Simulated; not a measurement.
Fm90+, configuration [Ne] (the NIST ground configuration).

All-electron calculation, Dirac Kohn-Sham, PBE, spin-unpolarised, spherical densities, finite nucleus; Fermi nuclear charge, rms radius 5.89 fm (estimated from 0.836 A^(1/3) + 0.57 fm). Program: a radial shooting solver on a logarithmic mesh with Libxc functionals.

Energy parts (hartree):
part                       energy
total                 -22171.0007
kinetic                30736.8442
electron-nucleus      -53923.8336
Hartree                 1229.5156
exchange-correlation    -213.5269

Orbitals (lengths in bohr, moments of r in powers of bohr; <r^-3> diverges for s and p1/2; r(max) is where P^2 peaks):
| orbital | occ. | eigenvalue (hartree) | <r^2> | r(max) | <r^-3> |
|---|---|---|---|---|---|
| 1s1/2 | 2 | -5595.050 | 0.0002047 | 0.006917 | - |
| 2s1/2 | 2 | -1356.705 | 0.002895 | 0.04224 | - |
| 2p1/2 | 2 | -1331.138 | 0.001940 | 0.02924 | - |
| 2p3/2 | 4 | -1109.324 | 0.003024 | 0.03908 | 49920 |
| 3s1/2 | 0 | -557.8257 | 0.01656 | 0.1148 | - |
| 3p1/2 | 0 | -549.1380 | 0.01441 | 0.1049 | - |
| 3p3/2 | 0 | -486.4884 | 0.01872 | 0.1217 | 15770 |

The highest occupied level is 2p3/2 at -30186 eV. The density falls to 0.001 e/bohr^3 at r = 0.24 bohr. Summed over all electrons, <r^2> = 0.02218 bohr^2, which gives a Langevin (diamagnetic) susceptibility term of -0.0176 x 10^-6 cm^3/mol. For comparison, the ionisation energy in NIST's Atomic Spectra Database is 30300 eV (theoretical). In exact Kohn-Sham theory the highest level is minus the ionisation energy, but local and semilocal functionals leave it too shallow, through self-interaction and a potential that decays too fast; potentials with the right tail come closer.

Cost: the run behind this took 0.05 s of wall time on one thread (processor not recorded).
